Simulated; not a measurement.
A geometry relaxed with PBE0-D3(BJ)/def2-TZVP, charge 0, multiplicity 3:

```xyz
5

O     -0.8898     1.1699    -0.0914
C     -0.7207    -0.0204    -0.0030
Si     1.0392    -0.7895     0.0643
F      2.1028     0.4069    -0.0166
H     -1.5315    -0.7668     0.0467
```

Q: Write the SMILES and the bond lengths and angles.

A: `O=C[Si]F`
Bonded distances (Å): O1–C2 1.205, C2–Si3 1.922, C2–H5 1.103, Si3–F4 1.603. Bond angles (°): O1–C2–Si3 121.7, O1–C2–H5 124.6, Si3–C2–H5 113.6, C2–Si3–F4 107.9.
